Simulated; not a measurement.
Values are calculated unless marked as measured or tabulated.
Dispersion coefficients C6 (hartree bohr^6) between ground-configuration atoms and ions, from the Casimir-Polder integral (3/pi) of alpha_A(iw) alpha_B(iw). Level of theory: scalar-relativistic Kohn-Sham, LDA (Slater exchange, Perdew-Wang correlation), spin-polarised, spherical densities, finite nucleus; open shells are filled with parallel spins first (spin-orbit coupling, left out, can overturn this in heavy ions); Fermi nuclear charge, rms radius of each element as measured or else 0.836 A^(1/3) + 0.57 fm (a radial shooting solver on a logarithmic mesh with Libxc functionals). Response by self-consistent Sternheimer equations with the Hartree and adiabatic LDA kernel, the relativistic mass of each level held fixed and spin-orbit coupling left out. For heavy and open-shell atoms this level of theory can miss by tens of per cent.

C6,Si3+,Se,N,As2+,Ir+
Si3+,11.89,,,,
Se,52.17,230.1,,,
N,17.85,79.38,28.01,,
As2+,22.03,97.90,34.61,42.89,
Ir+,47.34,209.5,73.46,90.89,194.0

Static polarisabilities (bohr^3): Si3+ ([Ne] 3s1) 6.556, Se ([Ar] 3d10 4s2 4p4) 27.59, N ([He] 2s2 2p3) 8.191, As2+ ([Ar] 3d10 4s2 4p1) 9.827, Ir+ ([Xe] 4f14 5d7 6s1) 23.75. The combination rule 2 Ca Cb / ((alpha_b/alpha_a) Ca + (alpha_a/alpha_b) Cb) gives 21.97 for As2+-Si3+, against 22.03 from the integral.

Timing: 5 timed runs behind this took 0.32 to 5.8 s of wall time each (median 1.4 s), on one thread (processor not recorded).
